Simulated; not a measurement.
Molecular dynamics of H12O4Si5

input.yaml

```yaml
crystal:
  periodic: [false, false, false]
  atoms:
    - { symbol: Si, position_ang: [-0.296059, -0.269125, -0.020734] }
    - { symbol: O, position_ang: [-0.303645, -0.917767, 1.562157] }
    - { symbol: Si, position_ang: [-0.955001, 0.131033, 2.766775] }
    - { symbol: H, position_ang: [-2.380547, 0.398061, 2.563409] }
    - { symbol: H, position_ang: [-0.793015, -0.585518, 4.026792] }
    - { symbol: H, position_ang: [-0.253017, 1.412374, 2.855259] }
    - { symbol: O, position_ang: [1.278014, 0.099848, -0.54726] }
    - { symbol: Si, position_ang: [2.400844, -1.203237, -0.41193] }
    - { symbol: H, position_ang: [1.966866, -2.396772, -1.142991] }
    - { symbol: H, position_ang: [3.645531, -0.71394, -0.991155] }
    - { symbol: H, position_ang: [2.639632, -1.592914, 0.980251] }
    - { symbol: O, position_ang: [-1.147833, 1.204759, -0.069433] }
    - { symbol: Si, position_ang: [-2.579354, 1.162496, -1.032161] }
    - { symbol: H, position_ang: [-3.546209, 0.165361, -0.566086] }
    - { symbol: H, position_ang: [-3.171242, 2.486542, -0.882067] }
    - { symbol: H, position_ang: [-2.313238, 0.920527, -2.451059] }
    - { symbol: O, position_ang: [-1.033582, -1.428756, -1.036187] }
    - { symbol: Si, position_ang: [-1.664195, -2.79855, -0.194936] }
    - { symbol: H, position_ang: [-0.62928, -3.600205, 0.4602] }
    - { symbol: H, position_ang: [-2.683604, -2.448767, 0.796936] }
    - { symbol: H, position_ang: [-2.291667, -3.610849, -1.231781] }
basis:
  gaussian: { orbitals: STO-3G }
hamiltonian:
  xc: revpbe
  dispersion: d4
md:
  timestep: 0.5
  n_steps: 76
  ensemble: nve
  temperature: 100.0
  initial_velocities: maxwell_boltzmann
  seed: 378147
```

Launched with:

```bash
$ dft run input.yaml --threads 1 --pin off --max-ram 2048MiB --backend cpu --events-out ev --progress --plain --runs-dir out
```

It starts from a relaxed structure.

Output, in part (step lines, the closing report, with atoms numbered from 0):

```
md step     0: t =     0.00 fs  T =   100.0 K  F+E_penalty+E_count = -47197.03703516 eV  E_kin = 0.245594 eV  conserved = -47196.79144116 eV  (26 SCF iters)
md step     1: t =     0.50 fs  T =    98.5 K  F+E_penalty+E_count = -47197.03328884 eV  E_kin = 0.241895 eV  conserved = -47196.79139348 eV  (23 SCF iters)
md step     2: t =     1.00 fs  T =    94.2 K  F+E_penalty+E_count = -47197.02263739 eV  E_kin = 0.231368 eV  conserved = -47196.79126971 eV  (22 SCF iters)
md step     3: t =     1.50 fs  T =    87.9 K  F+E_penalty+E_count = -47197.00702232 eV  E_kin = 0.215925 eV  conserved = -47196.79109761 eV  (23 SCF iters)
md step     4: t =     2.00 fs  T =    80.7 K  F+E_penalty+E_count = -47196.98915020 eV  E_kin = 0.198235 eV  conserved = -47196.79091499 eV  (22 SCF iters)
md step     5: t =     2.50 fs  T =    73.8 K  F+E_penalty+E_count = -47196.97189939 eV  E_kin = 0.181139 eV  conserved = -47196.79076053 eV  (23 SCF iters)
md step     6: t =     3.00 fs  T =    68.0 K  F+E_penalty+E_count = -47196.95770875 eV  E_kin = 0.167043 eV  conserved = -47196.79066590 eV  (22 SCF iters)
md step     7: t =     3.50 fs  T =    64.1 K  F+E_penalty+E_count = -47196.94807891 eV  E_kin = 0.157431 eV  conserved = -47196.79064773 eV  (21 SCF iters)
md step     8: t =     4.00 fs  T =    62.1 K  F+E_penalty+E_count = -47196.94329959 eV  E_kin = 0.152593 eV  conserved = -47196.79070639 eV  (21 SCF iters)
md step     9: t =     4.50 fs  T =    61.7 K  F+E_penalty+E_count = -47196.94245154 eV  E_kin = 0.151627 eV  conserved = -47196.79082421 eV  (21 SCF iters)
md step    10: t =     5.00 fs  T =    62.2 K  F+E_penalty+E_count = -47196.94368200 eV  E_kin = 0.152711 eV  conserved = -47196.79097103 eV  (22 SCF iters)
md step    11: t =     5.50 fs  T =    62.5 K  F+E_penalty+E_count = -47196.94467983 eV  E_kin = 0.153569 eV  conserved = -47196.79111109 eV  (22 SCF iters)
md step    12: t =     6.00 fs  T =    61.9 K  F+E_penalty+E_count = -47196.94324400 eV  E_kin = 0.152032 eV  conserved = -47196.79121152 eV  (22 SCF iters)
md step    13: t =     6.50 fs  T =    59.7 K  F+E_penalty+E_count = -47196.93781852 eV  E_kin = 0.146574 eV  conserved = -47196.79124480 eV  (22 SCF iters)
md step    14: t =     7.00 fs  T =    55.7 K  F+E_penalty+E_count = -47196.92789998 eV  E_kin = 0.136700 eV  conserved = -47196.79120022 eV  (23 SCF iters)
md step    15: t =     7.50 fs  T =    50.1 K  F+E_penalty+E_count = -47196.91421276 eV  E_kin = 0.123129 eV  conserved = -47196.79108380 eV  (22 SCF iters)
md step    16: t =     8.00 fs  T =    43.9 K  F+E_penalty+E_count = -47196.89861507 eV  E_kin = 0.107697 eV  conserved = -47196.79091810 eV  (22 SCF iters)
md step    17: t =     8.50 fs  T =    37.9 K  F+E_penalty+E_count = -47196.88373481 eV  E_kin = 0.092995 eV  conserved = -47196.79073959 eV  (22 SCF iters)
md step    18: t =     9.00 fs  T =    33.3 K  F+E_penalty+E_count = -47196.87239285 eV  E_kin = 0.081802 eV  conserved = -47196.79059042 eV  (22 SCF iters)
md step    19: t =     9.50 fs  T =    31.1 K  F+E_penalty+E_count = -47196.86693909 eV  E_kin = 0.076431 eV  conserved = -47196.79050832 eV  (22 SCF iters)
md step    20: t =    10.00 fs  T =    31.8 K  F+E_penalty+E_count = -47196.86866408 eV  E_kin = 0.078148 eV  conserved = -47196.79051568 eV  (22 SCF iters)
md step    21: t =    10.50 fs  T =    35.4 K  F+E_penalty+E_count = -47196.87744929 eV  E_kin = 0.086836 eV  conserved = -47196.79061305 eV  (22 SCF iters)
md step    22: t =    11.00 fs  T =    41.1 K  F+E_penalty+E_count = -47196.89175983 eV  E_kin = 0.100981 eV  conserved = -47196.79077852 eV  (22 SCF iters)
md step    23: t =    11.50 fs  T =    48.1 K  F+E_penalty+E_count = -47196.90898735 eV  E_kin = 0.118014 eV  conserved = -47196.79097382 eV  (27 SCF iters)
md step    24: t =    12.00 fs  T =    54.9 K  F+E_penalty+E_count = -47196.92604926 eV  E_kin = 0.134894 eV  conserved = -47196.79115482 eV  (23 SCF iters)
md step    25: t =    12.50 fs  T =    60.6 K  F+E_penalty+E_count = -47196.94008245 eV  E_kin = 0.148800 eV  conserved = -47196.79128259 eV  (23 SCF iters)
md step    26: t =    13.00 fs  T =    64.2 K  F+E_penalty+E_count = -47196.94905668 eV  E_kin = 0.157725 eV  conserved = -47196.79133176 eV  (23 SCF iters)
md step    27: t =    13.50 fs  T =    65.5 K  F+E_penalty+E_count = -47196.95217179 eV  E_kin = 0.160875 eV  conserved = -47196.79129723 eV  (22 SCF iters)
md step    28: t =    14.00 fs  T =    64.6 K  F+E_penalty+E_count = -47196.94995671 eV  E_kin = 0.158766 eV  conserved = -47196.79119089 eV  (22 SCF iters)
md step    29: t =    14.50 fs  T =    62.3 K  F+E_penalty+E_count = -47196.94407742 eV  E_kin = 0.153037 eV  conserved = -47196.79104059 eV  (22 SCF iters)
md step    30: t =    15.00 fs  T =    59.5 K  F+E_penalty+E_count = -47196.93689904 eV  E_kin = 0.146017 eV  conserved = -47196.79088199 eV  (22 SCF iters)
md step    31: t =    15.50 fs  T =    57.1 K  F+E_penalty+E_count = -47196.93091219 eV  E_kin = 0.140158 eV  conserved = -47196.79075372 eV  (23 SCF iters)
md step    32: t =    16.00 fs  T =    56.0 K  F+E_penalty+E_count = -47196.92813870 eV  E_kin = 0.137454 eV  conserved = -47196.79068510 eV  (22 SCF iters)
md step    33: t =    16.50 fs  T =    56.6 K  F+E_penalty+E_count = -47196.92966081 eV  E_kin = 0.138969 eV  conserved = -47196.79069152 eV  (22 SCF iters)
md step    34: t =    17.00 fs  T =    58.9 K  F+E_penalty+E_count = -47196.93537246 eV  E_kin = 0.144600 eV  conserved = -47196.79077200 eV  (22 SCF iters)
md step    35: t =    17.50 fs  T =    62.3 K  F+E_penalty+E_count = -47196.94400498 eV  E_kin = 0.153098 eV  conserved = -47196.79090730 eV  (22 SCF iters)
md step    36: t =    18.00 fs  T =    66.1 K  F+E_penalty+E_count = -47196.95342439 eV  E_kin = 0.162358 eV  conserved = -47196.79106643 eV  (22 SCF iters)
md step    37: t =    18.50 fs  T =    69.2 K  F+E_penalty+E_count = -47196.96112186 eV  E_kin = 0.169909 eV  conserved = -47196.79121294 eV  (23 SCF iters)
md step    38: t =    19.00 fs  T =    70.6 K  F+E_penalty+E_count = -47196.96479005 eV  E_kin = 0.173477 eV  conserved = -47196.79131269 eV  (22 SCF iters)
md step    39: t =    19.50 fs  T =    69.8 K  F+E_penalty+E_count = -47196.96286251 eV  E_kin = 0.171521 eV  conserved = -47196.79134134 eV  (23 SCF iters)
md step    40: t =    20.00 fs  T =    66.6 K  F+E_penalty+E_count = -47196.95490288 eV  E_kin = 0.163614 eV  conserved = -47196.79128857 eV  (23 SCF iters)
md step    41: t =    20.50 fs  T =    61.3 K  F+E_penalty+E_count = -47196.94176315 eV  E_kin = 0.150601 eV  conserved = -47196.79116207 eV  (22 SCF iters)
md step    42: t =    21.00 fs  T =    54.8 K  F+E_penalty+E_count = -47196.92546156 eV  E_kin = 0.134476 eV  conserved = -47196.79098596 eV  (23 SCF iters)
md step    43: t =    21.50 fs  T =    48.0 K  F+E_penalty+E_count = -47196.90879132 eV  E_kin = 0.117993 eV  conserved = -47196.79079794 eV  (23 SCF iters)
md step    44: t =    22.00 fs  T =    42.4 K  F+E_penalty+E_count = -47196.89472434 eV  E_kin = 0.104084 eV  conserved = -47196.79064073 eV  (23 SCF iters)
md step    45: t =    22.50 fs  T =    38.8 K  F+E_penalty+E_count = -47196.88574080 eV  E_kin = 0.095190 eV  conserved = -47196.79055124 eV  (23 SCF iters)
md step    46: t =    23.00 fs  T =    37.7 K  F+E_penalty+E_count = -47196.88325095 eV  E_kin = 0.092700 eV  conserved = -47196.79055061 eV  (22 SCF iters)
md step    47: t =    23.50 fs  T =    39.3 K  F+E_penalty+E_count = -47196.88726552 eV  E_kin = 0.096628 eV  conserved = -47196.79063794 eV  (22 SCF iters)
md step    48: t =    24.00 fs  T =    43.0 K  F+E_penalty+E_count = -47196.89641029 eV  E_kin = 0.105620 eV  conserved = -47196.79079006 eV  (27 SCF iters)
md step    49: t =    24.50 fs  T =    47.8 K  F+E_penalty+E_count = -47196.90828387 eV  E_kin = 0.117315 eV  conserved = -47196.79096936 eV  (22 SCF iters)
md step    50: t =    25.00 fs  T =    52.5 K  F+E_penalty+E_count = -47196.92005387 eV  E_kin = 0.128921 eV  conserved = -47196.79113256 eV  (23 SCF iters)
md step    51: t =    25.50 fs  T =    56.1 K  F+E_penalty+E_count = -47196.92913453 eV  E_kin = 0.137892 eV  conserved = -47196.79124275 eV  (22 SCF iters)
md step    52: t =    26.00 fs  T =    58.0 K  F+E_penalty+E_count = -47196.93377104 eV  E_kin = 0.142494 eV  conserved = -47196.79127714 eV  (23 SCF iters)
md step    53: t =    26.50 fs  T =    57.9 K  F+E_penalty+E_count = -47196.93340131 eV  E_kin = 0.142170 eV  conserved = -47196.79123138 eV  (22 SCF iters)
md step    54: t =    27.00 fs  T =    56.0 K  F+E_penalty+E_count = -47196.92872725 eV  E_kin = 0.137608 eV  conserved = -47196.79111951 eV  (23 SCF iters)
md step    55: t =    27.50 fs  T =    53.1 K  F+E_penalty+E_count = -47196.92149697 eV  E_kin = 0.130527 eV  conserved = -47196.79097008 eV  (23 SCF iters)
md step    56: t =    28.00 fs  T =    50.2 K  F+E_penalty+E_count = -47196.91405717 eV  E_kin = 0.123238 eV  conserved = -47196.79081886 eV  (22 SCF iters)
md step    57: t =    28.50 fs  T =    48.1 K  F+E_penalty+E_count = -47196.90878195 eV  E_kin = 0.118079 eV  conserved = -47196.79070247 eV  (23 SCF iters)
md step    58: t =    29.00 fs  T =    47.6 K  F+E_penalty+E_count = -47196.90750067 eV  E_kin = 0.116851 eV  conserved = -47196.79064949 eV  (22 SCF iters)
md step    59: t =    29.50 fs  T =    49.0 K  F+E_penalty+E_count = -47196.91105405 eV  E_kin = 0.120382 eV  conserved = -47196.79067182 eV  (22 SCF iters)
md step    60: t =    30.00 fs  T =    52.2 K  F+E_penalty+E_count = -47196.91908679 eV  E_kin = 0.128321 eV  conserved = -47196.79076609 eV  (23 SCF iters)
md step    61: t =    30.50 fs  T =    56.7 K  F+E_penalty+E_count = -47196.93011008 eV  E_kin = 0.139198 eV  conserved = -47196.79091203 eV  (23 SCF iters)
md step    62: t =    31.00 fs  T =    61.4 K  F+E_penalty+E_count = -47196.94182487 eV  E_kin = 0.150748 eV  conserved = -47196.79107695 eV  (23 SCF iters)
md step    63: t =    31.50 fs  T =    65.3 K  F+E_penalty+E_count = -47196.95162902 eV  E_kin = 0.160404 eV  conserved = -47196.79122528 eV  (23 SCF iters)
md step    64: t =    32.00 fs  T =    67.5 K  F+E_penalty+E_count = -47196.95718768 eV  E_kin = 0.165864 eV  conserved = -47196.79132387 eV  (22 SCF iters)
md step    65: t =    32.50 fs  T =    67.4 K  F+E_penalty+E_count = -47196.95695409 eV  E_kin = 0.165603 eV  conserved = -47196.79135065 eV  (22 SCF iters)
md step    66: t =    33.00 fs  T =    64.8 K  F+E_penalty+E_count = -47196.95052516 eV  E_kin = 0.159228 eV  conserved = -47196.79129702 eV  (22 SCF iters)
md step    67: t =    33.50 fs  T =    60.1 K  F+E_penalty+E_count = -47196.93876406 eV  E_kin = 0.147592 eV  conserved = -47196.79117232 eV  (22 SCF iters)
md step    68: t =    34.00 fs  T =    54.0 K  F+E_penalty+E_count = -47196.92364776 eV  E_kin = 0.132645 eV  conserved = -47196.79100301 eV  (22 SCF iters)
md step    69: t =    34.50 fs  T =    47.7 K  F+E_penalty+E_count = -47196.90785688 eV  E_kin = 0.117031 eV  conserved = -47196.79082573 eV  (22 SCF iters)
md step    70: t =    35.00 fs  T =    42.1 K  F+E_penalty+E_count = -47196.89419126 eV  E_kin = 0.103510 eV  conserved = -47196.79068081 eV  (22 SCF iters)
md step    71: t =    35.50 fs  T =    38.4 K  F+E_penalty+E_count = -47196.88493548 eV  E_kin = 0.094334 eV  conserved = -47196.79060168 eV  (22 SCF iters)
md step    72: t =    36.00 fs  T =    36.9 K  F+E_penalty+E_count = -47196.88133567 eV  E_kin = 0.090730 eV  conserved = -47196.79060580 eV  (22 SCF iters)
md step    73: t =    36.50 fs  T =    37.7 K  F+E_penalty+E_count = -47196.88332712 eV  E_kin = 0.092638 eV  conserved = -47196.79068940 eV  (28 SCF iters)
md step    74: t =    37.00 fs  T =    40.2 K  F+E_penalty+E_count = -47196.88959045 eV  E_kin = 0.098761 eV  conserved = -47196.79082944 eV  (23 SCF iters)
md step    75: t =    37.50 fs  T =    43.5 K  F+E_penalty+E_count = -47196.89791643 eV  E_kin = 0.106927 eV  conserved = -47196.79098920 eV  (23 SCF iters)
md step    76: t =    38.00 fs  T =    46.7 K  F+E_penalty+E_count = -47196.90577983 eV  E_kin = 0.114651 eV  conserved = -47196.79112897 eV  (27 SCF iters)
Total energy: -47196.90582116 eV, -1734.4542977159 hartree
Atom 0 at    -0.279768    -0.253058    -0.014647 Å, force    -1.030363     0.563875    -0.565658 eV/Å
Atom 1 at    -0.321509    -0.929377     1.554861 Å, force     0.041856     0.305102     0.029421 eV/Å
Atom 2 at    -0.875943     0.124069     2.809917 Å, force     0.306778    -0.111067     0.120873 eV/Å
Atom 3 at    -2.337598     0.286205     2.795624 Å, force     0.154558    -0.018980     0.004143 eV/Å
Atom 4 at    -0.435677    -0.556659     4.024927 Å, force    -0.245476     0.002359     0.052371 eV/Å
Atom 5 at    -0.240172     1.446756     2.830450 Å, force    -0.108010    -0.046602    -0.170383 eV/Å
Atom 6 at     1.283562     0.125641    -0.573854 Å, force     0.272359    -0.308657     0.227719 eV/Å
Atom 7 at     2.370497    -1.216452    -0.336734 Å, force    -0.111212     0.408244    -0.012286 eV/Å
Atom 8 at     1.861792    -2.449998    -0.923299 Å, force     0.032628    -0.114387    -0.159818 eV/Å
Atom 9 at     3.627121    -0.807682    -0.935000 Å, force     0.101317    -0.036290    -0.226229 eV/Å
Atom 10 at     2.643295    -1.492266     1.063527 Å, force    -0.052340    -0.009414     0.295226 eV/Å
Atom 11 at    -1.161619     1.246300    -0.150374 Å, force     0.503888    -0.839895     0.323193 eV/Å
Atom 12 at    -2.635165     1.140351    -1.050263 Å, force     0.510983    -0.223655     0.290740 eV/Å
Atom 13 at    -3.502837     0.034589    -0.628740 Å, force    -0.105179     0.181700     0.057294 eV/Å
Atom 14 at    -3.234126     2.443627    -0.828024 Å, force    -0.298715     0.053445     0.024087 eV/Å
Atom 15 at    -2.377292     0.975918    -2.466183 Å, force    -0.016827    -0.036303    -0.394604 eV/Å
Atom 16 at    -0.984674    -1.436728    -1.040518 Å, force     0.164064     0.116561    -0.013983 eV/Å
Atom 17 at    -1.689953    -2.793498    -0.248092 Å, force     0.361454    -0.102968     0.301620 eV/Å
Atom 18 at    -0.723721    -3.745739     0.341657 Å, force    -0.102427     0.279530    -0.210518 eV/Å
Atom 19 at    -2.561612    -2.368755     0.842041 Å, force    -0.295100    -0.105734    -0.018488 eV/Å
Atom 20 at    -2.429368    -3.499221    -1.289272 Å, force    -0.084233     0.043137     0.045280 eV/Å
Dipole moment:    -0.075521    -0.084938     0.116008 e Å
```

All steps were run. The conserved energy stayed within 0.045 meV per atom of its start (net change 0.015 meV per atom), so the integration is sound. A run of 0.038 ps of so small a system gives no equilibrium averages. Limits of this set-up: minimal basis.

The same pairs are bonded in the first frame and the last. Pairs count as bonded within 1.25 times the sum of covalent radii (0.12 Å more for H–H).

Last frame:

```xyz
21
Properties=species:S:1:pos:R:3
Si -0.280 -0.253 -0.015
O -0.322 -0.929 1.555
Si -0.876 0.124 2.810
H -2.338 0.286 2.796
H -0.436 -0.557 4.025
H -0.240 1.447 2.830
O 1.284 0.126 -0.574
Si 2.370 -1.216 -0.337
H 1.862 -2.450 -0.923
H 3.627 -0.808 -0.935
H 2.643 -1.492 1.063
O -1.162 1.246 -0.150
Si -2.635 1.140 -1.050
H -3.503 0.035 -0.629
H -3.234 2.444 -0.828
H -2.377 0.976 -2.466
O -0.985 -1.437 -1.040
Si -1.690 -2.793 -0.248
H -0.724 -3.746 0.342
H -2.562 -2.369 0.842
H -2.429 -3.499 -1.289
```

Time of the run: 12 min on 1 thread of Arm Neoverse V2 (shared host), peak memory 0.16 GiB.
